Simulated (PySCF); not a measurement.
Screening by computed properties: pick the candidate that meets the target.

Species are written as SMILES; each is one conformer at its optimised geometry, gas phase (atoms past krypton carry core potentials, spin–orbit coupling is left out). Electronic properties by PySCF.

Dipoles, sizes and rotational constants follow the conformer. The torsions of the flexible species, by atom-mapped SMILES:
- `[CH2:1]=[C:2]([CH3:3])[CH2:4][AsH:5][CH3:6]`: C1–C2–C4–As5 104°, C2–C4–As5–C6 -76°
- `[CH3:1][SiH2:2][S:3][CH3:4]`: C1–Si2–S3–C4 -179°
- `[CH3:1][CH2:2][CH2:3][Ge@H:4]([CH3:5])[O:6][CH3:7]`: C1–C2–C3–Ge4 178°, C2–C3–Ge4–C5 57°, C3–Ge4–O6–C7 -60°

Question: Wanted: HOMO energy above -8.7 eV (wB97X-D/def2-SVPD) and lowest triplet excitation (Tamm–Dancoff) below 5 eV (TDA wB97X-D/def2-SVPD), at PBE0-D3(BJ)/def2-SVP geometries. Which candidate meets both?
A. `CC[CH2][Ge@H]([CH3])[O]C`
B. `C[SiH2]SC`
C. `C=C(C)C[AsH]C`
D. `Cc1pccc(F)p1`

Answer: C. Computed values:
| species | HOMO energy | lowest triplet excitation (Tamm–Dancoff) |
| --- | --- | --- |
| CC[CH2][Ge@H]([CH3])[O]C | -9.23 eV | 6.85 eV |
| Cc1pccc(F)p1 | -8.84 eV | 2.82 eV |
| C[SiH2]SC | -8.62 eV | 5.31 eV |
| C=C(C)C[AsH]C | -8.39 eV | 4.25 eV |

Question: Wanted: vertical ionisation energy below 8.7 eV (ΔSCF wB97X-D/def2-SVPD) and electronic spatial extent ⟨r²⟩ about the centre of nuclear charge above 700 bohr² (wB97X-D/def2-SVPD), at PBE0-D3(BJ)/def2-SVP geometries. Which candidate meets both?
A. `C[SiH2]SC`
B. `CC1=C[C@H](F)CO1`
C. `CC[CH2][Ge@H]([CH3])[O]C`
D. `C[AsH]CC(=C)C`

Answer: D. Computed values:
```csv
species,vertical ionisation energy,electronic spatial extent ⟨r²⟩ about the centre of nuclear charge
C[AsH]CC(=C)C,8.53 eV,1055 bohr²
CC1=C[C@H](F)CO1,8.84 eV,734 bohr²
C[SiH2]SC,8.98 eV,660 bohr²
CC[CH2][Ge@H]([CH3])[O]C,9.36 eV,1426 bohr²
```

Question: Wanted: HOMO–LUMO gap above 9 eV (wB97X-D/def2-SVPD) and smallest rotational constant above 1.8 GHz (PBE0-D3(BJ)/def2-SVP), at PBE0-D3(BJ)/def2-SVP geometries. Which candidate meets both?
A. `[AsH](C)CC(C)=C`
B. `CC1=PC=CC(F)=P1`
C. `CC1=C[C@H](F)CO1`
D. `C[SiH2]SC`

Answer: D. Computed values:
```
         species  HOMO–LUMO gap  smallest rotational constant
 CC1=PC=CC(F)=P1        8.32 eV                     0.837 GHz
 [AsH](C)CC(C)=C       10.17 eV                     1.200 GHz
       C[SiH2]SC       10.33 eV                     1.990 GHz
CC1=C[C@H](F)CO1       10.61 eV                     1.704 GHz
```

Question: Wanted: static isotropic polarisability below 70 au (wB97X-D/def2-SVPD) and lowest singlet excitation above 5 eV (TDDFT wB97X-D/def2-SVPD), at PBE0-D3(BJ)/def2-SVP geometries. Which candidate meets both?
A. `C=C(C)C[AsH]C`
B. `c1c(F)pc(C)pc1`
C. `C[SiH2]SC`
D. `[CH]#[W]([NH2])([NH2])[NH2]`
E. `CC1=C[C@H](F)CO1`

Answer: E. Computed values:
```csv
species,static isotropic polarisability,lowest singlet excitation
CC1=C[C@H](F)CO1,62.7 au,6.37 eV
C[SiH2]SC,74.7 au,5.62 eV
[CH]#[W]([NH2])([NH2])[NH2],81.3 au,4.53 eV
C=C(C)C[AsH]C,95.1 au,6.07 eV
c1c(F)pc(C)pc1,108.6 au,4.09 eV
```

Wall-clock times: PBE0-D3(BJ)/def2-SVP geometry optimisation (4 runs, 12 to 17 atoms), 15 to 71 s each; TDDFT wB97X-D/def2-SVPD (6 runs, 12 to 21 atoms), 40 s to 8.2 min each. They ran on one thread of Arm Neoverse V2 or Intel Xeon Platinum 8559C (where recorded). The times give a sense of scale, and aren't a controlled comparison. Some hosts were shared with other jobs, which can slow a run.
